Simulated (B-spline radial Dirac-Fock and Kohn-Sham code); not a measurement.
# Dipole and non-dipole photoemission parameters of Np 5f5/2

System: neutral neptunium, configuration [Rn] 5f4 6d1 7s2; threshold 9.43 eV (orbital energy of the model). Calculated with a B-spline atomic structure program, using Dirac-Hartree-Slater photoionisation with a Latter tail; cross sections with all multipoles, angular parameters from the dipole term and its interference with E2.

| hν (eV) | σ (kb) | β | γ | δ |
| --- | --- | --- | --- | --- |
| 60 | 4260 | 0.411 | 0.000 | 0.008 |
| 74.2 | 3360 | 0.423 | -0.002 | 0.008 |
| 81.2 | 2830 | 0.446 | -0.003 | 0.008 |
| 100 | ? | ? | ? | ? |
| 124 | 636 | 0.754 | -0.025 | 0.010 |
| 150 | 204 | 1.086 | -0.069 | 0.015 |
| 180 | 43.4 | 1.661 | -0.223 | 0.045 |
| 184 | 34.6 | 1.732 | -0.262 | 0.054 |
| 200 | 14.5 | 1.645 | -0.467 | 0.107 |
| 207 | 10.9 | 1.186 | -0.536 | 0.130 |
| 304 | 35.7 | -0.320 | 0.025 | 0.000 |
| 343 | 44.4 | -0.056 | 0.028 | -0.006 |
| 346 | 44.8 | -0.040 | 0.027 | -0.007 |
| 400 | 49.5 | 0.189 | 0.018 | -0.008 |
| 713 | 32.0 | 0.744 | -0.023 | 0.006 |
| 753 | 29.4 | 0.780 | -0.024 | 0.008 |
| 1300 | 9.84 | 1.033 | 0.038 | 0.039 |
| 1330 | 9.32 | 1.039 | 0.044 | 0.040 |
| 1830 | 4.14 | 1.104 | 0.159 | 0.064 |
| 1940 | 3.53 | 1.110 | 0.187 | 0.069 |
| 2984.4 | 1.00 | 1.112 | 0.455 | 0.112 |
| 3390 | 0.670 | 1.100 | 0.554 | 0.128 |
| 4000 | 0.390 | 1.076 | 0.696 | 0.151 |
| 5030 | 0.178 | 1.030 | 0.908 | 0.190 |
| 6000 | 0.0950 | 0.986 | 1.080 | 0.225 |
| 7150 | 0.0499 | 0.938 | 1.255 | 0.266 |
| 9930 | 0.0142 | 0.838 | 1.583 | 0.360 |
| 10900 | 0.00980 | 0.809 | 1.675 | 0.391 |
| 13600 | 0.00401 | 0.738 | 1.888 | 0.476 |
| 15000 | 0.00268 | 0.706 | 1.979 | 0.518 |

Question: Give the values at 100 eV.

Answer: σ = 1590 kb, β = 0.549, γ = -0.009, δ = 0.008.
